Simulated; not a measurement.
Reactions of C3H7N (`C=NCC`).

Isolated molecules relaxed with PBE0-D4/def2-TZVP; ΔE leaves out vibrations. CCSD(T)/CBS is the MP2 limit (def2-TZVPP, def2-QZVPP) plus CCSD(T) − MP2 in def2-TZVPP, frozen cores. This one scheme is used for every species. Functionals use def2-TZVPP. For Li outer-core shells are correlated without core-valence functions, which leaves a few kJ/mol of doubt a bond. Each species was taken in one conformer, which may not be the lowest.

```
                                                          reaction  PBE0-D4 (kJ/mol)  CCSD(T)/CBS(def2) (kJ/mol)
                     `C=NCC` + `C=C(F)SC` → `C/C=C(\F)SC` + `C=NC`                -7                          -4
                         `C=NCC` + `N[SiH3]` → `C=NCN[SiH3]` + CH₄                15                          18
`C=NCC` + `C[NH][Al]([Cl])[Cl]` → `CC[N](C)[Al]([Cl])[Cl]` + `C=N`                17                          14
        `C=NCC` + `[OH][Al]([F])[F]` → `CC[O][Al]([F])[F]` + `C=N`                40                          42
                         `C=NCC` + `[SiH3]S` → `C=NCS[SiH3]` + CH₄                 1                           3
                        `C=NCC` + `[Li][SH]` → `[Li][S]C` + `C=NC`                44                          47
```

Largest T1 diagnostic: 0.013, for `[OH][Al]([F])[F]`.

Wall-clock times of runs on species here (3 to 15 atoms): PBE0-D4/def2-TZVPP single point (16 runs), 0.25 to 8.5 s each on 2 to 4 threads, plus one NVIDIA H100 GPU for 2 of the runs; PBE0-D4/def2-TZVP vibrational analysis (13 runs), 1.7 s to 3.5 min each on 2 to 4 threads. They ran on various AMD EPYC, Arm Neoverse and Intel Xeon processors (where recorded). Some hosts and some GPUs were shared, and the program was a development build.
